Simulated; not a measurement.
`C=COC(=O)[SiH3]` + `ClC[TeH]` → `[SiH3][Te]CCl` + `C=COC=O`  (ligand exchange at the Si–C bond)

Program: an electronic-structure code. Geometries: PBE0-D4/def2-TZVP. ΔE: electronic, gas phase. CBS: MP2 limit from def2 TZ/QZ plus the TZ coupled-cluster correction, frozen cores. DFT in def2-TZVPP. def2 core potentials past Kr. For Te outer-core shells are correlated without core-valence functions, which leaves a few kJ/mol of doubt a bond. One conformer a species, not always the lowest.

`C=COC(=O)[SiH3]`:

Z-matrix (Å, degrees):
```
Si
C 1 1.919
H 1 1.482 2 106.6
H 1 1.481 2 111.2 3 121.0
H 1 1.482 2 106.7 3 -117.8
O 2 1.199 1 123.1 3 61.3
O 2 1.359 1 113.1 3 -118.5
C 7 1.376 2 118.2 1 179.7
C 8 1.320 7 120.0 2 -180.0
H 8 1.082 7 114.8 2 0.0
H 9 1.081 8 119.5 7 180.0
H 9 1.083 8 121.7 7 -0.0
```

`ClC[TeH]`:

Cartesian coordinates in Å:
```
Cl -2.075 -0.369 -0.300
C -0.344 -0.037 -0.410
Te 0.491 -0.006 1.576
H 0.120 -0.827 -0.992
H -0.210 0.931 -0.882
H 2.020 0.307 1.008
```

`[SiH3][Te]CCl`:

Z-matrix (Å, degrees):
```
Si
Te 1 2.490
H 1 1.484 2 105.9
H 1 1.486 2 111.2 3 119.5
H 1 1.486 2 111.2 3 -119.5
C 2 2.161 1 93.4 3 179.9
Cl 6 1.765 2 110.3 1 179.4
H 6 1.086 2 109.4 1 60.4
H 6 1.086 2 109.4 1 -61.5
```

`C=COC=O`:

```xyz
9

C     0.092   -0.923   -1.041
C    -0.550   -0.761    0.104
O    -0.480    0.278    1.006
C     0.308    1.352    0.842
O     1.045    1.577   -0.067
H     0.799   -0.215   -1.441
H    -0.119   -1.829   -1.597
H    -1.255   -1.490    0.483
H     0.159    2.011    1.710
```

```tsv
level	ΔE (kJ/mol)
PBE-D4	-61.5
B2PLYP	-58.8
PBE	-59.4
PBE0	-64.5
HF/def2-TZVPP	-61.2
SCS-MP2/def2-TZVPP	-62.5
MP2/CBS(def2)	-72.7
CCSD/CBS(def2)	-63.8
```

**Question.** What does CCSD(T)/CBS give? (Best estimate.)

**Answer.** The calculation gave: -63.5 kJ/mol. The listed levels differ from it by 2.0, 4.7, 4.1, -1.0, 2.3, 1.0, -9.2, -0.3 kJ/mol.

Largest T1 diagnostic among the species: 0.016.

The D4 term adds −3.8 kJ/mol with B3LYP and −1.9 kJ/mol with PBE0; it sums over pairs of atoms, weighted by their polarisabilities, and B3LYP, whose exchange is more repulsive, gets the larger term. From PBE to PBE0 (25 % exact exchange), in def2-TZVPP and without D4, ΔE moves by −5.1 kJ/mol.

B3LYP here is the variant with VWN-RPA as its local correlation; programs differ in this.

CCSD(T)/CBS has its own doubt, a few kJ/mol and more with outer-core shells, so smaller differences from it don't rank the levels.

Wall-clock times of runs on species here (6 to 12 atoms): PBE-D4/def2-TZVPP single point (4 runs), 2.3 to 2.9 s each; PBE0-D4/def2-TZVPP single point (4 runs), 2.6 to 3.6 s each; PBE0-D4/def2-TZVP relaxation (4 runs), 20 to 32 s each; PBE0-D4/def2-TZVP vibrational analysis (3 runs), 71 s to 2.4 min each; CCSD(T)/def2-TZVPP single point (4 runs), 51 s to 5.1 min each. They ran on 2 to 4 threads of Arm Neoverse V1. The hosts were shared, so the times are rough. The program was a development build.
